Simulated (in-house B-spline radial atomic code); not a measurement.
Configurations of Rf²⁺, with energies counted from [Rn] 5f14 7s2. Method: Dirac-Hartree-Fock, average of configuration, Fermi nucleus of rms radius 5.95324 fm. Calculated with an all-electron radial atomic-structure program (B-spline basis). Energies include first-order Breit, QED and recoil terms.

Occupations are held fixed; configurations that lie above the ionisation limit could autoionise.

```tsv
configuration	E - E(ref) (eV)	highest orbital	its <r> (bohr)
[Rn] 5f14 7s1 8p1	13.884	8p3/2	7.517
[Rn] 5f14 7s1 8d1	16.535	8d5/2	10.16
[Rn] 5f14 7s1 9p1	16.991	9p3/2	12
[Rn] 5f14 7s1 10d1	19.413	10d5/2	21.65
[Rn] 5f13 7s2 7p1	24.69	7p3/2	3.716
[Rn] 5f13 7s2 10p1	38.472	10p3/2	17.14
[Rn] 5f13 7s2 11p1	39.457	11p3/2	23.55
[Xe] 4f14 5d10 5f14 6s2 6p5 7s2 10f1	58.595	10f7/2	29.24
[Xe] 4f14 5d10 5f14 6s2 6p5 7s2 9g1	59.037	9g7/2	36.93
[Xe] 4f14 5d9 5f14 6s2 6p6 7s2 8s1	195.69	8s1/2	5.734
[Xe] 4f14 5d9 5f14 6s2 6p6 7s2 9s1	200.32	9s1/2	9.646
[Xe] 4f14 5d9 5f14 5g1 6s2 6p6 7s2	201.85	5g7/2	9.091
```

(1) Order these further configurations by energy, lowest first.
A. [Rn] 5f14 7s1 11p1
B. [Rn] 5f13 7s2 9d1
C. [Xe] 4f14 5d9 5f14 6s2 6p6 7s2 10g1
D. [Xe] 4f14 5d9 5f14 6s2 6p6 7s2 7p1
E. [Xe] 4f14 5d9 5f14 6s2 6p6 7s2 11p1

(2) How far above the reference does [Xe] 4f14 5d10 5f14 6s2 6p5 7s2 8g1 lie?

(3) How far above the reference does [Rn] 5f13 7s2 10d1 lie?

(4) How far above the reference does [Xe] 4f14 5d9 5f14 6s2 6p6 7s2 8f1 lie?

Results:

(1) A (19.567 eV), B (38.206 eV), D (189.34 eV), E (204.14 eV), C (205.53 eV).

(2) 58.633 eV; its least bound orbital is 8g7/2 with <r> = 28.47 bohr.

(3) 39.295 eV; its least bound orbital is 10d5/2 with <r> = 21.25 bohr.

(4) 203.24 eV; its least bound orbital is 8f7/2 with <r> = 15.38 bohr.

Timing: 26 timed runs behind this needed 1.8 to 7 s of wall time each (median 2.1 s), on one thread (processor not recorded).
